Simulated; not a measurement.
Results of a calculation; reference values are marked as such.
Pa53+, 38 electrons, occupied as [Kr] 4d2. Code: a radial shooting solver on a logarithmic mesh with Libxc functionals. Model: non-relativistic Kohn-Sham, TPSS, spin-polarised, spherical densities, point nucleus; open shells are filled with parallel spins first (spin-orbit coupling, left out, can overturn this in heavy ions); meta-GGA in the generalised Kohn-Sham scheme; relativity is left out, which matters for an element this heavy.

Normalised radial functions P(r) = r R(r), r in bohr:

```
   r/bohr * 4s up (the largest magnitude, 2.12, reaches the edge; | marks zero)
 0.002236                             |   *
 0.002541                             |   *
 0.002888                             |    *
 0.003283                             |    *
 0.003731                             |    *
  0.00424                             |     *
 0.004819                             |     *
 0.005477                             |      *
 0.006176                             |      *
 0.007019                             |      *
 0.007978                             |      *
 0.009067                             |      *
  0.01031                             |      *
  0.01171                             |      *
  0.01331                             |     *
  0.01513                             |    *
   0.0172                             |  *
  0.01954                             |*
  0.02221                            *|
  0.02525                          *  |
  0.02869                       *     |
  0.03235                     *       |
  0.03677                   *         |
  0.04179                  *          |
   0.0475                 *           |
  0.05398                  *          |
  0.06135                    *        |
  0.06973                        *    |
  0.07925                             *
  0.09007                             |     *
   0.1024                             |           *
   0.1164                             |               *
   0.1322                             |                *
   0.1503                             |              *
   0.1695                             |         *
   0.1926                             | *
   0.2189                     *       |
   0.2488            *                |
   0.2828     *                       |
   0.3214  *                          |
   0.3653   *                         |
   0.4151        *                    |
   0.4718              *              |
   0.5363                    *        |
   0.6095                        *    |
   0.6927                           * |
    0.781                            *|
   0.8877                             *
    1.009                             *
    1.147                             *
    1.303                             *
    1.481                             *
    1.684                             *
```

4s up: eigenvalue -3369.2 eV, 3 radial nodes at r = 0.0211, 0.0786, 0.198 bohr, <r> = 0.332 bohr, 90 % of the charge inside 0.466 bohr.

Cost: the run behind this took 0.19 s (wall time) on one thread (processor not recorded).
